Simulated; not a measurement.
Values are calculated unless marked as measured or tabulated.
Species: Cl III. Configuration: [Ne] 3s2 3p3.

Level of theory: scalar-relativistic Kohn-Sham, revPBE, spin-unpolarised, spherical densities, finite nucleus; Fermi nuclear charge, rms radius 3.3654 fm (a radial shooting solver on a logarithmic mesh with Libxc functionals).

Energy parts (hartree):
| part | energy |
|---|---|
| total | -460.09682 |
| kinetic | 462.22846 |
| electron-nucleus | -1082.72881 |
| Hartree | 187.80002 |
| exchange-correlation | -27.39650 |

Orbitals (lengths in bohr, moments of r in powers of bohr; <r^-3> diverges for s and p1/2; r(90%) holds 90 % of the orbital's charge):
[
 {"orbital": "1s", "occ.": "2", "eigenvalue (hartree)": "-102.1788", "<r^2>": "0.01113", "<r^-3>": "-", "r(90%)": "0.162", "<1/r>": "16.68"},
 {"orbital": "2s", "occ.": "2", "eigenvalue (hartree)": "-10.31512", "<r^2>": "0.2336", "<r^-3>": "-", "r(90%)": "0.693", "<1/r>": "3.313"},
 {"orbital": "2p", "occ.": "6", "eigenvalue (hartree)": "-8.06840", "<r^2>": "0.2054", "<r^-3>": "102.6", "r(90%)": "0.674", "<1/r>": "3.210"},
 {"orbital": "3s", "occ.": "2", "eigenvalue (hartree)": "-1.65061", "<r^2>": "2.389", "<r^-3>": "-", "r(90%)": "2.15", "<1/r>": "0.9565"},
 {"orbital": "3p", "occ.": "3", "eigenvalue (hartree)": "-1.16362", "<r^2>": "2.996", "<r^-3>": "9.807", "r(90%)": "2.45", "<1/r>": "0.8436"}
]

The highest occupied level is 3p at -31.664 eV. The electron density at the nucleus is 3612 e/bohr^3 (large components only). Summed over all electrons, <r^2> = 15.49 bohr^2, which gives a Langevin (diamagnetic) susceptibility term of -12.3 x 10^-6 cm^3/mol.

Cost: the calculation behind this needed 0.05 s of wall time on one thread of Arm Neoverse V2. The host was shared with other jobs, which can slow a run.
